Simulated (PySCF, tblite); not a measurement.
Isomers of C3H4F3O (doublet state), one GFN2-xTB conformer each. Single-point energies are computed at B3LYP/pcH-1 (PySCF, gas phase, no added dispersion term), electronic only. GFN2-xTB treats the open shell by occupation alone, and not every SCF solution was tested for stability.

**Question.** Rank them by B3LYP/pcH-1 energy, lowest first (kcal/mol).
A. `[CH2:1][C@@H:2]([OH:3])[C:4]([F:5])([F:6])[F:7]` (doublet state) with H–C1–C2–O3 -16° and 169°, C1–C2–O3–H 50°
B. `[CH3:1][C:2]([OH:3])[C:4]([F:5])([F:6])[F:7]` (doublet state) with C1–C2–O3–H 177°
C. `[CH2:1][CH2:2][O:3][C:4]([F:5])([F:6])[F:7]` (doublet state) with H–C1–C2–O3 -5° and 177°, C1–C2–O3–C4 178°

**Answer.** B (0.0), C (10.1), A (12.4).

Neighbours under 5.0 kcal/mol apart ([CH2]COC(F)(F)F and [CH2][C@@H](O)C(F)(F)F) can change places with a better method, another conformer or zero-point energy. GFN2-xTB itself gives, in the same order: 0.0, 6.1, 16.4. Both levels put the same isomer lowest; measured from each level's own lowest isomer, the values differ by up to 4.0 kcal/mol ([CH2]COC(F)(F)F: 6.1 against 10.1).

**Question.** What happens when harmonic zero-point energies from GFN2-xTB frequencies are added?

**Answer.** 
```csv
SMILES,ZPE (kcal/mol),electronic (kcal/mol),with ZPE (kcal/mol)
C[C](O)C(F)(F)F,42.5,0.0,0.0
[CH2]COC(F)(F)F,41.6,10.1,9.1
[CH2][C@@H](O)C(F)(F)F,41.7,12.4,11.6
```

The zero-point energies span 0.9 kcal/mol. The order is unchanged.

Wall times with 11 atoms in the input: PySCF (3 runs), 32 to 37 s each. They ran on one thread of Arm Neoverse V1 or Arm Neoverse V2. Each time covers all that its run computed. The hosts were shared with other jobs.
